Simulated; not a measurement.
All-electron atom: Bk LXXIX in [Ar] 3d1 (the NIST ground configuration). Method: Dirac Kohn-Sham, LB94 model potential, spin-unpolarised, spherical densities, finite nucleus; open shells fill j = l - 1/2 first; Fermi nuclear charge, rms radius 5.82 fm (estimated from 0.836 A^(1/3) + 0.57 fm); computed with a radial shooting solver on a logarithmic mesh with Libxc functionals.

Spin-orbit splittings of the eigenvalues, e(l+1/2) - e(l-1/2), with zeta = 2 splitting/(2l+1) and mean radii in bohr:

| shell | occ. | splitting (eV) | zeta (eV) | <r> j=l-1/2 | <r> j=l+1/2 |
|---|---|---|---|---|---|
| 2p | 6 | 5096 | 3397 | 0.04139 | 0.05208 |
| 3p | 6 | 1347 | 898.0 | 0.1199 | 0.1366 |
| 3d | 1 | 282.8 | 113.1 | 0.1159 | 0.1208 |

Timing: the calculation behind this took 0.09 s on one thread (processor not recorded).
